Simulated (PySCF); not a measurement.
Compound: InEt2(CCH), C₆H₁₁In.
Cartesian coordinates in Å at the PBE0-D3(BJ)/def2-SVP level; atoms count from 1:
```
atom  x, y, z in Å
In1    0.1684    0.1992   -0.0611
C2     2.2002   -0.1289    0.6305
C3     2.3677   -1.4112    1.4368
H4     2.5378    0.7554    1.1938
H5     2.8193   -0.1600   -0.2835
H6     3.4237   -1.5946    1.7005
H7     1.8035   -1.3806    2.3828
H8     2.0100   -2.2932    0.8821
C9    -0.9818    1.9942   -0.4700
C10   -2.3416    1.7277   -1.1016
H11   -0.3614    2.6488   -1.1046
H12   -1.0843    2.5242    0.4930
H13   -2.9079    2.6608   -1.2658
H14   -2.2506    1.2279   -2.0789
H15   -2.9661    1.0727   -0.4742
C16   -0.9030   -1.6152   -0.4074
C17   -1.5236   -2.6491   -0.6088
H18   -2.0666   -3.5611   -0.7859
```

The calculation used PBE0-D3(BJ)/def2-SVP geometry optimisation, gas phase, def2 core potentials past Kr (PySCF).

Problem. Which atoms are bound to In1, and at what distances?

Solution. 3 atoms: C16 2.135 Å, C9 2.171 Å, C2 2.171 Å. The nearest atom not counted as bound is H5, at 2.68 Å.

Problem. List the angles at In1.

Solution. 
```
     angle  degrees  distance of the outer atoms (Å)
 C2–In1–C9    132.9                             3.98
C9–In1–C16    114.0                             3.61
C2–In1–C16    113.1                             3.59
```

Problem. What is the shape at In1?

Solution. Planar: angles 132.9°, 114.0° and 113.1°, sum 360.0°, 0.00 Å off the plane of its three neighbours. The In–C distances aren't all alike: 2.135 to 2.171 Å.

Problem. What are the other bond lengths?

Solution. C2–C3, C9–C10 1.523 Å; C2–H4 and 3 like bonds 1.103 Å; C3–H6 and 5 like bonds 1.102 Å; C16–C17 1.223 Å; C17–H18 1.076 Å.

Problem. Give some angles away from the centre.

Solution. In1–C2–C3 113.5°, In1–C16–C17 179.6°.

Problem. What are the rotational constants (commonest isotopes, rigid rotor)?

Solution. A = 2118, B = 1195, C = 787.8 MHz: an asymmetric top.

Point group: C1 (no symmetry element, even within 0.4 Å). Charge 0, singlet. Not checked by PBE0-D3(BJ)/def2-SVP frequencies.

On AMD EPYC, one thread, shared host with 64 logical CPUs at a one-minute load of 56, this took 6.7 min wall, 5.0 min CPU and 0.65 GiB of memory at its peak. These figures are those of the optimisation.

One conformer stands for the species.
